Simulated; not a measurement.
**Molecular dynamics of H7N3Si**

The input (input.yaml):

```yaml
crystal:
  periodic: [false, false, false]
  atoms:
    - { symbol: Si, position_ang: [0.017425, -0.011986, 0.005494] }
    - { symbol: H, position_ang: [0.201557, -0.081375, 1.39215] }
    - { symbol: "N", position_ang: [1.661755, 0.285079, -0.64598] }
    - { symbol: H, position_ang: [2.335818, -0.466421, -0.23165] }
    - { symbol: H, position_ang: [1.634075, 0.014875, -1.628936] }
    - { symbol: "N", position_ang: [-1.033281, 1.307328, -0.432975] }
    - { symbol: H, position_ang: [-0.919857, 1.720616, -1.362706] }
    - { symbol: H, position_ang: [-0.877371, 2.058545, 0.220102] }
    - { symbol: "N", position_ang: [-0.60866, -1.602655, -0.568326] }
    - { symbol: H, position_ang: [-1.552223, -1.680446, -0.050641] }
    - { symbol: H, position_ang: [-0.921858, -1.489413, -1.54478] }
basis:
  gaussian: { orbitals: STO-3G }
hamiltonian:
  xc: pbe0
md:
  timestep: 2.0
  n_steps: 40
  ensemble: nvt_langevin
  temperature: 1000.0
  initial_velocities: maxwell_boltzmann
  seed: 522236
  friction: 0.01
```

Run as:

```bash
$ dft run input.yaml --threads 1 --pin off --max-ram 2048MiB --backend cpu --events-out ev --progress --plain --runs-dir out
```

It goes on from the last frame of an earlier run, with new velocities.

Output, in part (one step line in 2, the closing report, with atoms numbered from 0):

```
md step     0: t =     0.00 fs  T =   909.1 K  F+E_penalty+E_count = -12303.34922190 eV  E_kin = 1.292600 eV  (20 SCF iters)
md step     2: t =     4.00 fs  T =   666.3 K  F+E_penalty+E_count = -12303.06892156 eV  E_kin = 0.947385 eV  (25 SCF iters)
md step     4: t =     8.00 fs  T =   504.2 K  F+E_penalty+E_count = -12302.89802409 eV  E_kin = 0.716858 eV  (24 SCF iters)
md step     6: t =    12.00 fs  T =   368.3 K  F+E_penalty+E_count = -12302.81858995 eV  E_kin = 0.523721 eV  (25 SCF iters)
md step     8: t =    16.00 fs  T =   494.6 K  F+E_penalty+E_count = -12302.88171007 eV  E_kin = 0.703310 eV  (25 SCF iters)
md step    10: t =    20.00 fs  T =   452.0 K  F+E_penalty+E_count = -12302.74456067 eV  E_kin = 0.642744 eV  (25 SCF iters)
md step    12: t =    24.00 fs  T =   382.8 K  F+E_penalty+E_count = -12302.67379664 eV  E_kin = 0.544270 eV  (25 SCF iters)
md step    14: t =    28.00 fs  T =   490.7 K  F+E_penalty+E_count = -12302.72850021 eV  E_kin = 0.697732 eV  (24 SCF iters)
md step    16: t =    32.00 fs  T =   446.7 K  F+E_penalty+E_count = -12302.57223313 eV  E_kin = 0.635087 eV  (22 SCF iters)
md step    18: t =    36.00 fs  T =   449.0 K  F+E_penalty+E_count = -12302.67659337 eV  E_kin = 0.638411 eV  (24 SCF iters)
md step    20: t =    40.00 fs  T =   331.8 K  F+E_penalty+E_count = -12302.48382248 eV  E_kin = 0.471807 eV  (24 SCF iters)
md step    22: t =    44.00 fs  T =   515.9 K  F+E_penalty+E_count = -12302.70994880 eV  E_kin = 0.733548 eV  (24 SCF iters)
md step    24: t =    48.00 fs  T =   415.2 K  F+E_penalty+E_count = -12302.21574357 eV  E_kin = 0.590409 eV  (25 SCF iters)
md step    26: t =    52.00 fs  T =   622.5 K  F+E_penalty+E_count = -12302.35605299 eV  E_kin = 0.885070 eV  (25 SCF iters)
md step    28: t =    56.00 fs  T =   591.2 K  F+E_penalty+E_count = -12302.12384005 eV  E_kin = 0.840554 eV  (26 SCF iters)
md step    30: t =    60.00 fs  T =   702.6 K  F+E_penalty+E_count = -12302.12648982 eV  E_kin = 0.999006 eV  (26 SCF iters)
md step    32: t =    64.00 fs  T =   842.2 K  F+E_penalty+E_count = -12302.02938675 eV  E_kin = 1.197427 eV  (26 SCF iters)
md step    34: t =    68.00 fs  T =   819.8 K  F+E_penalty+E_count = -12302.40665556 eV  E_kin = 1.165681 eV  (22 SCF iters)
md step    36: t =    72.00 fs  T =   941.0 K  F+E_penalty+E_count = -12302.79069446 eV  E_kin = 1.338014 eV  (25 SCF iters)
md step    38: t =    76.00 fs  T =   680.4 K  F+E_penalty+E_count = -12302.42098870 eV  E_kin = 0.967462 eV  (26 SCF iters)
md step    40: t =    80.00 fs  T =  1037.3 K  F+E_penalty+E_count = -12302.81935264 eV  E_kin = 1.474830 eV  (22 SCF iters)
Total energy: -12302.81937095 eV, -452.1202727319 hartree
Atom 0 at    -0.079170     0.079973    -0.006642 Å, force    -0.388888    -0.744105     1.974370 eV/Å
Atom 1 at     0.125307     0.296085     1.481166 Å, force    -0.410392    -0.447041    -1.535005 eV/Å
Atom 2 at     1.330569     0.638945    -0.841230 Å, force     0.491598    -0.677016     2.414573 eV/Å
Atom 3 at     2.162914     0.020271    -0.802598 Å, force    -0.048973     0.170848    -0.396667 eV/Å
Atom 4 at     1.103739     0.910656    -1.771528 Å, force     0.152289     0.397973    -2.442478 eV/Å
Atom 5 at    -1.392865     1.148186    -0.653843 Å, force     1.088379     1.655480    -0.179474 eV/Å
Atom 6 at    -0.930059     1.458100    -1.588609 Å, force    -0.897242    -0.295552     0.780671 eV/Å
Atom 7 at    -1.238305     2.080129    -0.103356 Å, force    -0.397671    -1.229038    -0.591911 eV/Å
Atom 8 at    -0.406637    -1.664962    -0.364623 Å, force    -1.000493     0.623346     4.603642 eV/Å
Atom 9 at    -1.322003    -2.068197     0.181349 Å, force     2.627216     1.415928    -2.467493 eV/Å
Atom 10 at    -0.486210    -1.689654    -1.365925 Å, force    -1.215824    -0.870823    -2.160228 eV/Å
Dipole moment:     0.083281     0.038275    -0.225569 e Å
```

All steps were run. The mean temperature of the second half is 33 % below the set value. A step of 2 fs is long for free X–H stretches (periods near 10 fs) and can bias their spread and the temperature. A run of 0.08 ps of so small a system gives no equilibrium averages. Limits of this set-up: minimal basis.

The same pairs are bonded in the first frame and the last. Pairs count as bonded within 1.25 times the sum of covalent radii (0.12 Å more for H–H).

Last frame:

```xyz
11
Properties=species:S:1:pos:R:3
Si -0.079 0.080 -0.007
H 0.125 0.296 1.481
N 1.331 0.639 -0.841
H 2.163 0.020 -0.803
H 1.104 0.911 -1.772
N -1.393 1.148 -0.654
H -0.930 1.458 -1.589
H -1.238 2.080 -0.103
N -0.407 -1.665 -0.365
H -1.322 -2.068 0.181
H -0.486 -1.690 -1.366
```

Run time: 61 s on 1 thread of Arm Neoverse V2, with other jobs on the host, peak memory 0.088 GiB.
